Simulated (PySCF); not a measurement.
Predicted microwave data (PBE0-D3(BJ)/def2-SVP geometry optimisation, gas phase in PySCF 2.14.0) for one isomer of C4H10Si:

- Rotational constants: A = 8291, B = 2803, C = 2325 MHz
- Dipole components: |μa| = 0.56 D, |μb| = 0.00 D, |μc| = 0.05 D
- Inertial defect: -23.91 u·Å²
- κ: -0.84

**Question.** Which candidate fits, each taken in the one conformer that was computed?
A. `[CH3:1][SiH:2]1[CH2:3][CH2:4][CH2:5]1` with C1–Si2–C3–C4 -138°, Si2–C3–C4–C5 23°, C3–C4–C5–Si2 -23°, C1–Si2–C5–C4 138°
B. `[CH2:1]=[C:2]([CH3:3])[SiH2:4][CH3:5]` with C1–C2–Si4–C5 -123°
C. `[CH2:1]=[CH:2][SiH2:3][CH2:4][CH3:5]` with C1–C2–Si3–C4 4°, C2–Si3–C4–C5 180°
D. `[CH3:1][CH:2]1[CH2:3][SiH2:4][CH2:5]1` with C1–C2–C3–Si4 149°, C2–C3–Si4–C5 -19°, C3–Si4–C5–C2 19°, C1–C2–C5–Si4 -149°
E. SiHMe2(vinyl), `[H][Si](C)(C)C=C`

**Answer.** D. It is CC1C[SiH2]C1, an asymmetric top, point group Cs. The candidates at the same level (rigid rotor, commonest isotopes):

```tsv
SMILES	A (MHz)	B (MHz)	C (MHz)	μa (D)	μb (D)	μc (D)	Δ (u·Å²)	point group	rotor
C=C[SiH2]CC	8324	2003	1680	0.09	0.84	0.02	-12.18	near Cs	near-prolate asymmetric top
C[SiH]1CCC1	7504	2856	2428	0.44	0.00	0.51	-36.11	Cs	asymmetric top
C=C(C)[SiH2]C	5813	2527	2058	0.04	0.75	0.45	-41.38	C1	asymmetric top
[H][Si](C)(C)C=C	5221	2585	1971	0.18	0.00	0.52	-35.88	–	asymmetric top
CC1C[SiH2]C1	8291	2803	2325	0.56	0.00	0.05	-23.91	Cs	asymmetric top
```

`C=C[SiH2]CC` has B 29 % too low; `C[SiH]1CCC1` has A 9 % too low; `[H][Si](C)(C)C=C` has A 37 % too low; `C=C(C)[SiH2]C` has A 30 % too low. In the right answer the mirror of this Cs structure is the ac plane, so μb vanishes by symmetry. No structure here is proved a minimum.

Timing: 5 timed runs behind this (PBE0-D3(BJ)/def2-SVP geometry optimisation; inputs of 15 atoms) took 38 to 73 s of wall time each (median 55 s), on one thread of Arm Neoverse V1 or Arm Neoverse V2 (where recorded). Some hosts were shared, so the times are rough.
